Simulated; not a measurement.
def2 core potentials replace the inner electrons of Bi.

C4H11BiO2, SMILES `C[C](C)(C)[Bi]([OH])[OH]` (charge 0, multiplicity 1)

Level of theory: CAM-B3LYP-D3(BJ)/def2-TZVP // PBE0-D3(BJ)/def2-SVP.

```json
{
  "HOMO": "-7.82 eV",
  "dipole_moment": "2.06 D",
  "LUMO": "0.00 eV",
  "HOMO–LUMO gap": "7.82 eV",
  "total_energy": "-524.1271 Ha",
  "cost": "around 29 core-seconds (rough)"
}
```

```xyz
18

C     -1.0183     1.1962    -1.0560
C     -0.3889     0.0500    -0.2800
C     -0.9749    -1.2997    -0.6661
C     -0.4641     0.2774     1.2194
Bi     1.8433    -0.0406    -0.8485
O      2.0132    -1.6262     0.5298
O      2.4671     1.4911     0.4409
H     -0.5449     2.1615    -0.8122
H     -2.0925     1.2869    -0.8076
H     -0.9537     1.0492    -2.1474
H     -0.9132    -1.4855    -1.7523
H     -2.0461    -1.3464    -0.3936
H     -0.4562    -2.1195    -0.1453
H      0.0853    -0.5048     1.7662
H     -1.5169     0.2574     1.5581
H     -0.0544     1.2619     1.4981
H      2.9237    -1.9413     0.5791
H      2.0914     1.3326     1.3174
```
